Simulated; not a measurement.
`[CH3][Zn][SiH2]N` + CH₃NH₂ → `CN[SiH2]N` + `[CH3][ZnH]`  (cleavage of the Si–Zn bond)

Program: an electronic-structure code. Geometries: PBE0-D4/def2-TZVP. ΔE: electronic, gas phase. CCSD(T)/CBS is the MP2 limit (def2-TZVPP, def2-QZVPP) plus CCSD(T) − MP2 in def2-TZVPP, frozen cores. Scalar relativity is left out up to krypton. One conformer a species, not always the lowest.

`[CH3][Zn][SiH2]N`:

```xyz
11

C     0.055   -2.754   -0.392
Zn   -0.127   -0.809   -0.342
Si   -0.342    1.567   -0.295
N     0.578    2.231    1.022
H     0.826   -3.057   -1.106
H    -0.884   -3.229   -0.688
H     0.335   -3.147    0.590
H     0.209    2.181   -1.540
H    -1.787    1.979   -0.296
H     0.503    1.804    1.931
H     0.634    3.234    1.117
```

CH₃NH₂:

Z-matrix (Å, degrees):
```
C
N 1 1.453
H 1 1.092 2 109.4
H 1 1.100 2 115.4 3 -121.6
H 1 1.092 2 109.4 3 116.8
H 2 1.012 1 110.6 3 62.6
H 2 1.012 1 110.6 3 -179.3
```

`CN[SiH2]N`:

Cartesian coordinates in Å:
```
C 0.219 -1.781 -0.720
N -0.437 -0.618 -0.167
Si 0.257 0.938 -0.026
N -0.516 1.753 1.265
H -0.056 -2.689 -0.174
H 1.301 -1.663 -0.630
H -0.004 -1.945 -1.782
H -1.442 -0.685 -0.146
H 0.085 1.876 -1.177
H 1.718 0.660 0.111
H -0.640 2.751 1.236
H -0.485 1.403 2.208
```

`[CH3][ZnH]`:

```xyz
6

C     0.665   -0.207   -0.128
Zn   -1.158    0.360    0.224
H     0.951    0.008   -1.162
H     1.371    0.309    0.528
H     0.781   -1.282    0.035
H    -2.609    0.811    0.504
```

```
           species  CCSD/CBS(def2) energy (Eh)
`[CH3][Zn][SiH2]N`                 -2164.40926
            CH₃NH₂                   -95.73816
       `CN[SiH2]N`                  -441.37111
      `[CH3][ZnH]`                 -1818.79672
```

Q: Work out ΔE.

A: ΔE = (-441.37111) + (-1818.79672) − (-2164.40926) − (-95.73816) = -0.02041 Eh = -53.6 kJ/mol. CCSD(T)/CBS gives -52.6 kJ/mol.

Largest T1 diagnostic among the species: 0.014.

From BLYP to BHLYP (50 % exact exchange), in def2-TZVPP and without D4, ΔE moves by −14.0 kJ/mol. The D4 term adds −5.2 kJ/mol with B3LYP and −2.7 kJ/mol with PBE0; it sums over pairs of atoms, weighted by their polarisabilities, and B3LYP, whose exchange is more repulsive, gets the larger term. Leaving LDA and LC-ωPBE aside and taking each functional with its dispersion term where it has one, the values, not all of them listed here, spread over 21.3 kJ/mol, from CAM-B3LYP-D4 to PBE-D4. LDA lies −16.1 kJ/mol from PBE without D4.

B3LYP here is the variant with VWN-RPA as its local correlation; programs differ in this.

Wall times of runs on species here (6 to 12 atoms): PBE-D4/def2-TZVPP single point (4 runs), 0.9 to 2.5 s each on 2 to 4 threads; CAM-B3LYP-D4/def2-TZVPP single point (4 runs), 1.1 to 3.8 s each on 2 to 4 threads; LC-wPBE/def2-TZVPP single point (3 runs), 0.9 to 2.7 s each on 4 threads; MP2/def2-QZVPP single point (2 runs), 4.9 to 16 s each on 2 to 4 threads; PBE0-D4/def2-TZVP relaxation (4 runs), 3.7 to 31 s each on 2 to 4 threads; PBE0-D4/def2-TZVP vibrational analysis (4 runs), 20 s to 2.3 min each on 2 to 4 threads. They ran on AMD EPYC 7B13 or Arm Neoverse V2 (where recorded). Some hosts were shared, and the program was a development build.
